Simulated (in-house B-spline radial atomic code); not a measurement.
**Ac7+: [Kr] (4d3/2)3 (4d5/2)6 4f14 5s2 5p6 5d10 6s2 6p3 (with a hole in an inner shell)**

All numbers are computed (Dirac-Hartree-Fock, average of the jj configuration; Fermi nucleus of rms radius 5.66974 fm) with a B-spline radial code for spherical atoms, not measured.

Screening seen three ways: the hydrogenic charge with the same mean radius, Z_r = [3n² - l(l+1)]/(2<r>), the one with the same energy, Z_e = n√(-2ε), and Slater's rules. Values are occupation-weighted means over j. An effective charge above Z reflects the relativistic contraction of the inner shells.

```csv
shell,electrons,ε (eV),<r> (bohr),Z_r,Z_e,Slater
1s,2,-107640,0.01433,104.66,88.94,88.70
2s,2,-20128,0.05943,100.97,76.93,84.85
2p,6,-17194,0.05491,91.06,71.10,84.85
3s,2,-5183.5,0.1544,87.44,58.56,77.75
3p,6,-4336.7,0.1572,79.53,53.56,77.75
3d,10,-3444,0.1443,72.76,47.73,67.85
4s,2,-1409.3,0.3364,71.35,40.71,61.25
4p,6,-1122.3,0.3582,64.22,36.33,61.25
4d,9,-784.65,0.3754,55.94,30.38,50.20
4f,14,-437.65,0.3739,48.14,22.69,39.45
5s,2,-385.89,0.7099,52.82,26.63,32.20
5p,6,-293.62,0.7895,46.23,23.23,32.20
5d,10,-179.51,0.9252,37.29,18.16,18.85
6s,2,-123.85,1.493,36.18,18.10,13.30
6p,3,-98.194,1.707,31.05,16.12,13.30
```

The least bound orbital is 6p3/2 at -94.95 eV, and it is also the most diffuse (<r> = 1.754 bohr). The part-filled 4d shell lies below the filled 6s shell in orbital energy.

For the 1s electron the small component carries 11.8 % of the norm, the zero-frequency Breit interaction raises the level by 455.2 eV, self-energy by 306.4 eV, and vacuum polarisation lowers it by 72.86 eV.

Run time: the run behind this took 1.1 s of wall time on one thread (processor not recorded).
